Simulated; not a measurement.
The structure below was handed to an optimiser as a first guess. Ga2(mu-H)2Cl4 from a force-field geometry with each H bonded to only one Ga (bonds 4 Cl–Ga, 1 Ga–Ga, 2 Ga–H), then every atom displaced at random, sigma 0.10 A.

```xyz
8

Ga     1.3276    -0.3467     0.0642
Ga    -1.2485     0.3808    -0.1782
H     -0.1702     1.3980     0.1398
Cl     2.3570    -0.0945     1.8761
Cl     2.2457     0.1673    -1.9329
H      0.0488    -1.3850    -0.1370
Cl    -2.2246    -0.0394     1.8786
Cl    -2.3357    -0.0805    -1.7106
```
Charge 0, spin multiplicity 1.

Method: PBE0/def2-TZVP, restricted.

After 8 energy evaluations the energy has fallen by 24.2 kcal/mol and the two hydrogens have moved into symmetric Ga–H–Ga bridges. Against the start: Newly counted as bonds: Ga1–H3 (2.30 → 1.76 Å), Ga2–H6 (2.19 → 1.76 Å). The end point (D2h): minimum.

Final geometry:
```xyz
8

Ga     1.2766    -0.0101    -0.0199
Ga    -1.2767     0.0107     0.0197
H      0.0108     1.2075     0.0431
Cl     2.2949    -0.0867     1.8372
Cl     2.2396     0.0483    -1.9068
H     -0.0107    -1.2069    -0.0438
Cl    -2.2383    -0.0494     1.9073
Cl    -2.2962     0.0866    -1.8367
```

Bonds are judged by distance (1.2 times the sum of covalent radii, 1.32 for bridging hydrogen, 1.5 where pieces are held stiffly; atoms across a flat four-ring of two O, N, S or halogen bridges, and doubly bridged s-block atoms, are not joined).

The first relaxation and Hessian took roughly 30 core-minutes.
